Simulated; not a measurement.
Values are calculated unless marked as measured or tabulated.
Au III, configuration [Kr] 4d10 4f14 5s1 5p6 5d9 5f1 (not the ground configuration). Level of theory: Dirac Kohn-Sham, PBEsol, spin-unpolarised, spherical densities, finite nucleus; open shells are shared between the two j in proportion to 2j + 1; Fermi nuclear charge, rms radius 5.4371 fm (a radial shooting solver on a logarithmic mesh with Libxc functionals).

X-ray form factor f0, the Fourier transform of the density (f0(0) = 77):

| sin(theta)/lambda (1/angstrom) | f0 (electrons) |
|---|---|
| 0.05 | 75.855 |
| 0.1 | 73.396 |
| 0.15 | 70.369 |
| 0.2 | 66.849 |
| 0.25 | 63.081 |
| 0.3 | 59.342 |
| 0.4 | 52.540 |
| 0.5 | 46.877 |
| 0.6 | 42.174 |
| 0.8 | 34.596 |
| 1 | 28.554 |
| 1.25 | 22.819 |
| 1.5 | 18.955 |
| 2 | 14.776 |

Time and hardware: the run behind this took 0.24 s of wall time on one thread (processor not recorded).
